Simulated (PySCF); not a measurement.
A series of related molecules.

All values: PBE0/pcSseg-1 (PySCF) at GFN2-xTB geometries, gas phase, one conformer each.

Problem. Rank by HOMO energy, lowest first.
A. `CP(C)c1ccco1`
B. `C#CP(C)C`
C. `CP(C)c1ccccc1`

Solution. B (-6.79 eV), C (-6.31 eV), A (-6.02 eV).

All values together:

| SMILES | formula | μ (D) | HOMO (eV) | LUMO (eV) | lowest IAO charge (e) | highest IAO charge (e) | lowest Hirshfeld charge (e) | highest Hirshfeld charge (e) |
| --- | --- | --- | --- | --- | --- | --- | --- | --- |
| CP(C)c1ccccc1 | C8H11P | 1.26 | -6.31 | -0.37 | -0.611 (C) | +0.516 (P) | -0.166 (C) | +0.150 (P) |
| CC(=O)CP(C)C | C5H11OP | 2.55 | -6.87 | -0.44 | -0.613 (C) | +0.502 (P) | -0.242 (O) | +0.168 (P) |
| CP(C)c1ccco1 | C6H9OP | 1.46 | -6.02 | 0.08 | -0.610 (C) | +0.538 (P) | -0.168 (C) | +0.150 (P) |
| C#CP(C)C | C4H7P | 1.33 | -6.79 | 0.20 | -0.604 (C) | +0.571 (P) | -0.162 (C) | +0.187 (P) |

Conformers: `[CH3:1][P:2]([CH3:3])[c:4]1[cH:5][cH:6][cH:7][cH:8][cH:9]1` with C1–P2–C4–C5 -63°; `[CH3:1][C:2](=[O:3])[CH2:4][P:5]([CH3:6])[CH3:7]` with C1–C2–C4–P5 70°, C2–C4–P5–C6 168°; `[CH3:1][P:2]([CH3:3])[c:4]1[cH:5][cH:6][cH:7][o:8]1` with C1–P2–C4–C5 37°.

Run times: 4 timed runs behind this (PBE0/pcSseg-1 NMR shielding; inputs of 12 to 20 atoms) took 24 to 49 s of wall time each, on one thread of various Arm Neoverse and Intel Xeon processors (where recorded). Some hosts were shared with other jobs, which can slow a run.
